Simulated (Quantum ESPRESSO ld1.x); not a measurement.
The numbers below are computed, except where a source is named.
Species: the plutonium ion Pu59+. Configuration: [Ar] 3d10 4s2 4p5 (the NIST ground configuration). Code: ld1.x of Quantum ESPRESSO 7.5. Model: scalar-relativistic Kohn-Sham, LDA (Slater exchange, Perdew-Wang correlation), spin-polarised, spherical densities, point nucleus; open shells are filled with parallel spins first.

Normalised radial functions P(r) = r R(r), r in bohr:

```
   r/bohr * 3p down, o 4s down (the largest magnitude, 2.89, reaches the edge; | marks zero, & curves that meet)
 0.001744                             |*   o
 0.001967                             |*   o
 0.002218                             |*   o
   0.0025                             |*   o
 0.002797                             |*    o
 0.003153                             |*    o
 0.003555                             | *   o
 0.004009                             | *   o
  0.00452                             | *   o
 0.005055                             |  *  o
   0.0057                             |  *  o
 0.006427                             |   * o
 0.007246                             |    *o
  0.00817                             |    &
 0.009138                             |    o*
   0.0103                             |   o  *
  0.01162                             |  o    *
   0.0131                             |o        *
  0.01477                             o          *
  0.01652                            o|           *
  0.01862                          o  |            *
    0.021                        o    |              *
  0.02368                       o     |               *
  0.02669                     o       |               *
   0.0301                    o        |               *
  0.03367                    o        |               *
  0.03796                    o        |              *
   0.0428                     o       |            *
  0.04825                       o     |         *
  0.05441                         o   |     *
  0.06085                             o*
  0.06861                         *   |  o
  0.07736                   *         |      o
  0.08722             *               |          o
  0.09834        *                    |            o
     0.11     *                       |            o
    0.124  *                          |           o
   0.1398  *                          |       o
   0.1577    *                        | o
   0.1778       *                o    |
   0.1988           *      o          |
   0.2242            o  *             |
   0.2528        o          *         |
    0.285        o              *     |
   0.3213         o                *  |
   0.3623             o             * |
   0.4052                 o          *|
   0.4569                     o       *
   0.5152                         o   *
   0.5808                           o *
   0.6549                            o*
   0.7325                             &
   0.8259                             &
   0.9312                             &
```

3p down: eigenvalue -8019.0 eV, 1 radial node at r = 0.0627 bohr, <r> = 0.145 bohr, 90 % of the charge inside 0.216 bohr. 4s down: eigenvalue -4392.3 eV, 3 radial nodes at r = 0.0148, 0.0617, 0.164 bohr, <r> = 0.281 bohr, 90 % of the charge inside 0.397 bohr.

Time and hardware: the calculation behind this needed 0.91 s on one thread of Intel Xeon at 2.6 GHz. The host was shared, so the time is rough.
